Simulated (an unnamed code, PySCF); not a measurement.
DMAc (C₄H₉NO), SMILES CC(=O)N(C)C.

Geometry optimised at B3LYP-D3(BJ)/def2-SVP.

Vertical ionisation energy (IE) and electron affinity (EA) in eV. Rows of orbital energies are one-electron estimates. Where ΔSCF, EOM or ADC give a negative EA the extra electron is unbound and the value depends on the basis.

```json
[
 {"level": "−ε(HOMO), −ε(LUMO), B3LYP/def2-TZVP (PySCF)", "IE": "(withheld)", "EA": "(withheld)"},
 {"level": "ΔSCF, PBE0/def2-SVPD (unnamed code), final states of multiplicity 2 and 2", "IE": "8.95", "EA": "-1.54"}
]
```

**Question.** Some entries are withheld; supply them. (An estimate is asked for; the answer gives what the named calculation found.)

**Answer.** 
- −ε(HOMO), −ε(LUMO), B3LYP/def2-TZVP (PySCF), IE: 6.71
- −ε(HOMO), −ε(LUMO), B3LYP/def2-TZVP (PySCF), EA: -0.50

**Question.** What vertical singlet–triplet gap does ΔSCF give with PBE0/def2-SVPD (unnamed code)? (The exact figures need the calculation; the answer reports its results.)

**Answer.** 5.11 eV (triplet above singlet where positive).
